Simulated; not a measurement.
The numbers below are computed, except where a source is named.
Species: Ti. Configuration: [Ar] 4s2 4f2 (not the ground configuration).

Code: a radial shooting solver on a logarithmic mesh with Libxc functionals. Model: scalar-relativistic Kohn-Sham, TASK exchange with Perdew-Wang LDA correlation, spin-polarised, spherical densities, finite nucleus; open shells are filled with parallel spins first; meta-GGA in the generalised Kohn-Sham scheme; Fermi nuclear charge, rms radius 3.5921 fm.

Energy parts (eV):
| part | energy |
|---|---|
| total | -23192.862 |
| kinetic | 23378.683 |
| electron-nucleus | -54645.634 |
| Hartree | 9185.258 |
| exchange-correlation | -1111.169 |

Orbitals (lengths in bohr, moments of r in powers of bohr; r(max) is where P^2 peaks):
| orbital | occ. | eigenvalue (eV) | r(max) | <r^4> | <r> |
|---|---|---|---|---|---|
| 1s up | 1 | -4917.181 | 0.04557 | 0.0001106 | 0.06973 |
| 1s down | 1 | -4917.179 | 0.04557 | 0.0001106 | 0.06973 |
| 2s up | 1 | -574.1195 | 0.2690 | 0.02757 | 0.3247 |
| 2s down | 1 | -574.1187 | 0.2690 | 0.02757 | 0.3247 |
| 2p up | 3 | -479.5836 | 0.2196 | 0.02221 | 0.2896 |
| 2p down | 3 | -479.5827 | 0.2196 | 0.02221 | 0.2896 |
| 3s up | 1 | -90.2102 | 0.8616 | 1.975 | 0.9845 |
| 3s down | 1 | -90.2087 | 0.8617 | 1.975 | 0.9846 |
| 3p up | 3 | -64.5565 | 0.8869 | 2.720 | 1.039 |
| 3p down | 3 | -64.5557 | 0.8869 | 2.718 | 1.039 |
| 4s up | 1 | -16.1159 | 2.476 | 101.6 | 2.732 |
| 4s down | 1 | -16.1148 | 2.477 | 106.4 | 2.753 |
| 4f up | 2 | -0.3931 | 11.36 | 38530 | 12.13 |

The highest occupied level is 4f up at -0.393 eV. The electron density at the nucleus is 8546 e/bohr^3 (large components only).

Time and hardware: the calculation behind this took 0.31 s of wall time on one thread (processor not recorded).
